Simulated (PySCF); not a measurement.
Isomers of C2H12O2Si4.

All values: PBE0/pcSseg-1 (PySCF) at GFN2-xTB geometries, gas phase, one conformer each.

(1) Rank by HOMO energy, highest first.
A. `[CH2:1]=[CH:2][Si@H:3]([O:4][SiH3:5])[SiH2:6][O:7][SiH3:8]` with C1–C2–Si3–O4 167°, C2–Si3–O4–Si5 11°, C2–Si3–Si6–O7 -64°
B. `[CH3:1][Si:2]([SiH3:3])([SiH3:4])[SiH2:5][O:6][CH:7]=[O:8]` with C1–Si2–Si5–O6 180°, Si2–Si5–O6–C7 179°, Si5–O6–C7–O8 0°
C. `[O:1]=[CH:2][CH2:3][O:4][Si@@H:5]([SiH3:6])[SiH2:7][SiH3:8]` with O1–C2–C3–O4 8°, C2–C3–O4–Si5 -66°, C3–O4–Si5–Si6 19°, O4–Si5–Si7–Si8 -5°
D. `[CH2:1]=[CH:2][Si@H:3]([SiH3:4])[O:5][SiH2:6][O:7][SiH3:8]` with C1–C2–Si3–Si4 -40°, C2–Si3–O5–Si6 -176°, Si3–O5–Si6–O7 -5°, O5–Si6–O7–Si8 13°
E. `[CH3:1][C:2](=[O:3])[O:4][Si@H:5]([SiH3:6])[SiH2:7][SiH3:8]` with C1–C2–O4–Si5 -176°, C2–O4–Si5–Si6 92°, O4–Si5–Si7–Si8 -35°
F. `[CH3:1][CH2:2][O:3][Si@@H:4]1[SiH2:5][SiH2:6][Si@H:7]1[OH:8]` with C1–C2–O3–Si4 169°, C2–O3–Si4–Si5 -67°, Si6–Si7–O8–H 46°, O3–Si4–Si5–Si6 -95°, Si4–Si5–Si6–Si7 -7°, Si5–Si6–Si7–O8 -107°, O3–Si4–Si7–Si6 103°

(2) Rank by the lowest IAO charge on any atom, lowest value first.
A. `[CH3:1][SiH2:2][Si@H:3]([SiH2:4][OH:5])[SiH2:6][CH:7]=[O:8]` with C1–Si2–Si3–Si4 -50°, Si2–Si3–Si4–O5 -58°, Si3–Si4–O5–H -40°, Si2–Si3–Si6–C7 65°, Si3–Si6–C7–O8 30°
B. `[SiH3:1][CH2:2][C@@H:3]1[SiH2:4][O:5][Si@@H:6]1[O:7][SiH3:8]` with Si1–C2–C3–Si4 172°, O5–Si6–O7–Si8 -50°
C. `[CH3:1][C:2](=[O:3])[O:4][Si@H:5]([SiH3:6])[SiH2:7][SiH3:8]` with C1–C2–O4–Si5 -176°, C2–O4–Si5–Si6 92°, O4–Si5–Si7–Si8 -35°
D. `[CH2:1]=[CH:2][Si@H:3]([SiH3:4])[O:5][SiH2:6][O:7][SiH3:8]` with C1–C2–Si3–Si4 -40°, C2–Si3–O5–Si6 -176°, Si3–O5–Si6–O7 -5°, O5–Si6–O7–Si8 13°
E. `[CH3:1][CH2:2][O:3][Si@@H:4]1[SiH2:5][SiH2:6][Si@@H:7]1[OH:8]` with C1–C2–O3–Si4 131°, C2–O3–Si4–Si5 -63°, Si6–Si7–O8–H -74°, O3–Si4–Si5–Si6 -95°, Si4–Si5–Si6–Si7 -5°, Si5–Si6–Si7–O8 124°, O3–Si4–Si7–Si6 104°
F. `[CH3:1][Si:2]([SiH3:3])([SiH3:4])[SiH2:5][O:6][CH:7]=[O:8]` with C1–Si2–Si5–O6 180°, Si2–Si5–O6–C7 179°, Si5–O6–C7–O8 0°

(3) Rank by the lowest Hirshfeld charge on any atom, lowest value first.
A. `[O:1]=[CH:2][CH2:3][O:4][Si@@H:5]([SiH3:6])[SiH2:7][SiH3:8]` with O1–C2–C3–O4 8°, C2–C3–O4–Si5 -66°, C3–O4–Si5–Si6 19°, O4–Si5–Si7–Si8 -5°
B. `[CH3:1][CH2:2][O:3][Si@@H:4]1[SiH2:5][SiH2:6][Si@@H:7]1[OH:8]` with C1–C2–O3–Si4 131°, C2–O3–Si4–Si5 -63°, Si6–Si7–O8–H -74°, O3–Si4–Si5–Si6 -95°, Si4–Si5–Si6–Si7 -5°, Si5–Si6–Si7–O8 124°, O3–Si4–Si7–Si6 104°
C. `[CH3:1][Si:2]([SiH3:3])([SiH3:4])[SiH2:5][O:6][CH:7]=[O:8]` with C1–Si2–Si5–O6 180°, Si2–Si5–O6–C7 179°, Si5–O6–C7–O8 0°
D. `[CH3:1][SiH2:2][Si@H:3]([SiH2:4][OH:5])[SiH2:6][CH:7]=[O:8]` with C1–Si2–Si3–Si4 -50°, Si2–Si3–Si4–O5 -58°, Si3–Si4–O5–H -40°, Si2–Si3–Si6–C7 65°, Si3–Si6–C7–O8 30°
E. `[SiH3:1][CH2:2][C@@H:3]1[SiH2:4][O:5][Si@@H:6]1[O:7][SiH3:8]` with Si1–C2–C3–Si4 172°, O5–Si6–O7–Si8 -50°
F. `[CH3:1][C:2](=[O:3])[O:4][Si@H:5]([SiH3:6])[SiH2:7][SiH3:8]` with C1–C2–O4–Si5 -176°, C2–O4–Si5–Si6 92°, O4–Si5–Si7–Si8 -35°

## Answers

(1) F (-6.93 eV), A (-7.45 eV), C (-7.59 eV), D (-7.77 eV), E (-7.94 eV), B (-8.25 eV).

(2) B (-0.909 e), D (-0.893 e), A (-0.806 e), E (-0.772 e), F (-0.684 e), C (-0.560 e).

(3) E (-0.339 e), D (-0.320 e), B (-0.303 e), C (-0.249 e), F (-0.234 e), A (-0.218 e).

All values together:

| SMILES | μ (D) | HOMO (eV) | LUMO (eV) | lowest IAO charge (e) | highest IAO charge (e) | lowest Hirshfeld charge (e) | highest Hirshfeld charge (e) |
| --- | --- | --- | --- | --- | --- | --- | --- |
| C[SiH2][Si@H]([SiH2]O)[SiH2]C=O | 2.85 | -7.41 | -1.93 | -0.806 (O) | +0.794 (Si) | -0.320 (O) | +0.314 (Si) |
| O=CCO[Si]([SiH3])([SiH3])[SiH3] | 2.26 | -7.68 | -1.39 | -0.636 (O) | +0.448 (Si) | -0.224 (O) | +0.213 (Si) |
| CCO[Si@@H]1[SiH2][SiH2][Si@@H]1O | 2.18 | -7.03 | -1.83 | -0.772 (O) | +0.632 (Si) | -0.303 (O) | +0.251 (Si) |
| O=CC([SiH3])([SiH3])[SiH2]O[SiH3] | 1.83 | -7.82 | -1.23 | -0.885 (O) | +1.022 (Si) | -0.299 (O) | +0.401 (Si) |
| [SiH3]O[Si@@H]1C[SiH2][SiH2]CO1 | 1.28 | -7.45 | -0.31 | -0.888 (O) | +1.313 (Si) | -0.302 (O) | +0.456 (Si) |
| C=C[Si@H](O[SiH3])[SiH2]O[SiH3] | 1.06 | -7.45 | -0.84 | -0.898 (O) | +0.889 (Si) | -0.307 (O) | +0.392 (Si) |
| O=CCO[Si@@H]([SiH3])[SiH2][SiH3] | 2.85 | -7.59 | -1.28 | -0.629 (O) | +0.586 (Si) | -0.218 (O) | +0.241 (Si) |
| C=C[Si@H]([SiH3])O[SiH2]O[SiH3] | 0.66 | -7.77 | -0.56 | -0.893 (O) | +1.226 (Si) | -0.305 (O) | +0.462 (Si) |
| [SiH3]C[C@@H]1[SiH2]O[Si@@H]1O[SiH3] | 1.75 | -7.49 | -0.28 | -0.909 (O) | +1.292 (Si) | -0.339 (O) | +0.461 (Si) |
| CCO[Si@@H]1[SiH2][SiH2][Si@H]1O | 1.64 | -6.93 | -1.90 | -0.788 (O) | +0.636 (Si) | -0.315 (O) | +0.258 (Si) |
| CC(=O)O[Si@H]([SiH3])[SiH2][SiH3] | 1.74 | -7.94 | -1.25 | -0.560 (O) | +0.540 (Si) | -0.234 (O) | +0.249 (Si) |
| C[Si]([SiH3])([SiH3])[SiH2]OC=O | 2.49 | -8.25 | -1.13 | -0.684 (C) | +0.681 (Si) | -0.249 (O) | +0.307 (Si) |

Conformers: `[CH3:1][SiH2:2][Si@H:3]([SiH2:4][OH:5])[SiH2:6][CH:7]=[O:8]` with C1–Si2–Si3–Si4 -50°, Si2–Si3–Si4–O5 -58°, Si3–Si4–O5–H -40°, Si2–Si3–Si6–C7 65°, Si3–Si6–C7–O8 30°; `[O:1]=[CH:2][CH2:3][O:4][Si:5]([SiH3:6])([SiH3:7])[SiH3:8]` with O1–C2–C3–O4 179°, C2–C3–O4–Si5 -174°; `[CH3:1][CH2:2][O:3][Si@@H:4]1[SiH2:5][SiH2:6][Si@@H:7]1[OH:8]` with C1–C2–O3–Si4 131°, C2–O3–Si4–Si5 -63°, Si6–Si7–O8–H -74°, O3–Si4–Si5–Si6 -95°, Si4–Si5–Si6–Si7 -5°, Si5–Si6–Si7–O8 124°, O3–Si4–Si7–Si6 104°; `[O:1]=[CH:2][C:3]([SiH3:4])([SiH3:5])[SiH2:6][O:7][SiH3:8]` with O1–C2–C3–Si4 128°, C2–C3–Si6–O7 52°, C3–Si6–O7–Si8 1°; `[SiH3:1][O:2][Si@@H:3]1[CH2:4][SiH2:5][SiH2:6][CH2:7][O:8]1` with Si1–O2–Si3–C4 47°, O2–Si3–C4–Si5 -73°, Si3–C4–Si5–Si6 -42°, C4–Si5–Si6–C7 38°, Si5–Si6–C7–O8 -44°; `[CH2:1]=[CH:2][Si@H:3]([O:4][SiH3:5])[SiH2:6][O:7][SiH3:8]` with C1–C2–Si3–O4 167°, C2–Si3–O4–Si5 11°, C2–Si3–Si6–O7 -64°; `[O:1]=[CH:2][CH2:3][O:4][Si@@H:5]([SiH3:6])[SiH2:7][SiH3:8]` with O1–C2–C3–O4 8°, C2–C3–O4–Si5 -66°, C3–O4–Si5–Si6 19°, O4–Si5–Si7–Si8 -5°; `[CH2:1]=[CH:2][Si@H:3]([SiH3:4])[O:5][SiH2:6][O:7][SiH3:8]` with C1–C2–Si3–Si4 -40°, C2–Si3–O5–Si6 -176°, Si3–O5–Si6–O7 -5°, O5–Si6–O7–Si8 13°; `[SiH3:1][CH2:2][C@@H:3]1[SiH2:4][O:5][Si@@H:6]1[O:7][SiH3:8]` with Si1–C2–C3–Si4 172°, O5–Si6–O7–Si8 -50°; `[CH3:1][CH2:2][O:3][Si@@H:4]1[SiH2:5][SiH2:6][Si@H:7]1[OH:8]` with C1–C2–O3–Si4 169°, C2–O3–Si4–Si5 -67°, Si6–Si7–O8–H 46°, O3–Si4–Si5–Si6 -95°, Si4–Si5–Si6–Si7 -7°, Si5–Si6–Si7–O8 -107°, O3–Si4–Si7–Si6 103°; `[CH3:1][C:2](=[O:3])[O:4][Si@H:5]([SiH3:6])[SiH2:7][SiH3:8]` with C1–C2–O4–Si5 -176°, C2–O4–Si5–Si6 92°, O4–Si5–Si7–Si8 -35°; `[CH3:1][Si:2]([SiH3:3])([SiH3:4])[SiH2:5][O:6][CH:7]=[O:8]` with C1–Si2–Si5–O6 180°, Si2–Si5–O6–C7 179°, Si5–O6–C7–O8 0°.

Run times: 12 timed runs behind this (PBE0/pcSseg-1 NMR shielding; inputs of 20 atoms) needed 42 s to 3.3 min of wall time each (median 88 s), on one thread of various AMD EPYC, Arm Neoverse and Intel Xeon processors. The hosts were shared with other jobs, which can slow a run.
